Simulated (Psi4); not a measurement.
Intended: C$_{4}$H$_{6}$O$_{4}$Zn, singlet, at a GFN2-xTB geometry (such geometries of metal compounds can be far from the true shape), B3LYP/STO-3G (Psi4 1.11).

Input for Psi4:
```
memory 2 GB

molecule {
0 1
  Zn   -0.00213218   -0.00048230   -0.00043732
  C     0.08934617    2.30448338   -2.97259434
  C     0.06009732    1.38124227   -1.78941451
  O    -0.46857821    0.24796281   -1.88649319
  O     0.55172751    1.74434914   -0.69403404
  H     0.96313590    2.94601111   -2.91637612
  H     0.08149978    1.72611245   -3.89097181
  H    -0.80395332    2.92537882   -2.93898522
  C    -0.08766604   -2.30410334    2.97293894
  C    -0.05001408   -1.37896146    1.79148265
  O    -0.99391024   -0.57877535    1.58652740
  O     0.91903789   -1.41166436    0.99569749
  H     0.92365326   -2.51922243    3.30336872
  H    -0.67811424   -1.86106568    3.76860234
  H    -0.55905197   -3.23368843    2.65942406

set basis sto-3g

energy('b3lyp')
print_variables()
```

Output, abridged:

```
Traceback (most recent call last):
  File "psi4", line 375, in <module>

  File "<string>", line 15
SyntaxError: '{' was never closed

!--------------------------------!
!                                !
!  '{' was never closed          !
!                                !
!--------------------------------!
```

**Question.** What went wrong, and how is it mended?

**Answer.** The molecule block isn't closed. The program stops before any SCF cycle: `SyntaxError: '{' was never closed`. Mend: close it with }.
```diff
+}
```
The mended run converges to -2209.47145 Eh.
